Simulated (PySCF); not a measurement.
H18N6Ru (SMILES [NH3]->[Ru+2](<-[NH3])(<-[NH3])(<-[NH3])(<-[NH3])<-[NH3]), charge +2, singlet, geometry from GFN2-xTB (such geometries of metal compounds can be far from the true shape) (all electrons, no relativity).

The PySCF input:
```python
from pyscf import gto, scf, dft

mol = gto.M(
    atom='''
Ru    0.004629   -0.000588    0.003359
N     0.990433   -1.375791    1.391188
H     0.651671   -1.303860    2.352151
H     1.996374   -1.201502    1.438267
H     0.885918   -2.357600    1.128773
N    -1.159378   -1.662597   -0.816006
H    -1.528546   -2.261809   -0.074994
H    -0.616203   -2.273396   -1.428810
H    -1.970203   -1.365685   -1.361673
N    -1.603541    0.363941    1.442147
H    -1.650548   -0.329842    2.190325
H    -2.520188    0.346762    0.990616
H    -1.533581    1.272126    1.904695
N     1.574531   -0.370189   -1.475384
H     1.183051   -0.516945   -2.407932
H     2.134857   -1.199473   -1.270466
H     2.237754    0.400662   -1.571697
N     1.156154    1.643188    0.875449
H     1.149351    1.604030    1.896652
H     0.795386    2.565750    0.625703
H     2.141097    1.643733    0.604890
N    -0.931090    1.397837   -1.395512
H    -1.406641    0.941540   -2.175899
H    -0.240682    2.021595   -1.818269
H    -1.627390    2.003087   -0.956742
''',
    basis='3-21g',
    charge=2,
    spin=0,
    verbose=4,
)

mf = dft.RKS(mol)
mf.xc = 'tpss'
mf.kernel()
```

Question: What is the computed HOMO energy (TPSS/3-21G (PySCF))?

Answer: -10.22 eV

Question: Predict the nuclear repulsion energy from TPSS/3-21G.

Answer: 898.0312 Eh

Question: What number of basis functions does TPSS/3-21G give?

Answer: 126

Question: What is the computed Mulliken (on the basis functions themselves) charges in atom order (TPSS/3-21G)?

Answer: Ru1 0.25, N2 -0.76, H3 0.35, H4 0.35, H5 0.35, N6 -0.76, H7 0.35, H8 0.35, H9 0.35, N10 -0.76, H11 0.35, H12 0.35, H13 0.35, N14 -0.76, H15 0.35, H16 0.35, H17 0.35, N18 -0.76, H19 0.35, H20 0.35, H21 0.35, N22 -0.76, H23 0.35, H24 0.35, H25 0.35

Question: Estimate the HOMO-LUMO gap that TPSS/3-21G returns for this input.

Answer: 2.15 eV

Question: Roughly what does it cost on one core?

Answer: roughly 70 core-seconds.
